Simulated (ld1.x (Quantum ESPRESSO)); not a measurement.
PW91 PAW dataset for Ag (Z = 47), scalar-relativistic all-electron reference.

ld1.x (Quantum ESPRESSO) 7.5 input, shortened:

```
&input
   title='Ag', zed=47., rel=1, dft='PW91', iswitch=3,
   config='[Kr] 4d10 5s0.75 5p0.25'
 /
 &inputp
   pseudotype=3, lpaw=.true., tm=.true., lloc=-2, rcloc=1.95,
   nlcc=.true., new_core_ps=.true., rcore=0.95,
   which_augfun='BESSEL', rmatch_augfun=1.60
 /
6
5S  1  0   0.75   0.00  1.80  2.10  0.0
5S  1  0   0.00   0.05  1.80  2.10  0.0
4P  2  1   6.00   0.00  1.55  2.00  0.0
5P  3  1   0.25   0.00  1.55  2.00  0.0
4D  3  2  10.00   0.00  1.65  2.05  0.0
4D  3  2   0.00   3.10  1.65  2.05  0.0
 &test
   configts(1)='4p6 4d10 5s0.75 5p0.25'
 /
```

Task: Does this generation succeed?

Result: No. ld1.x (Quantum ESPRESSO) 7.5 stopped with "new_paw_hamiltonian: negative rho": the pseudo-density turned negative during the self-consistent test, most likely because a state had been found with a wrong node count and its wave set to zero before. Before that it printed "Warning: n=1, l=0 expected 0 nodes, found 1".

The calculation behind this lasted 0.77 s of wall time on one thread (processor not recorded).
